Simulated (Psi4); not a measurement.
silole (C4H6Si), singlet, at a GFN2-xTB geometry.

Input for Psi4:
```
memory 2 GB

molecule mol {
0 1
  C    -1.206386    0.785748   -0.411091
  C     0.027106    1.290884   -0.293763
  Si    1.213557   -0.072862    0.247381
  C    -0.238140   -1.278214    0.250744
  C    -1.352771   -0.632096   -0.110587
  H    -2.074203    1.359000   -0.708668
  H     0.246039    2.326892   -0.492070
  H     1.789556    0.148960    1.574571
  H     2.232005   -0.390415   -0.754786
  H    -0.234511   -2.327584    0.494420
  H    -2.327536   -1.094718   -0.188616
}

set basis sto-3g
set reference rhf

energy('ccsd(t)')
print_variables()
```

**Question.** What coupled-cluster correlation energy (without the perturbative part) does CCSD(T)/STO-3G in Psi4 give?

**Answer.** -0.3527 Eh

**Question.** What number of basis functions does CCSD(T)/STO-3G give?

**Answer.** 35

**Question.** What total energy does CCSD(T)/STO-3G give?

**Answer.** -439.0175 Eh
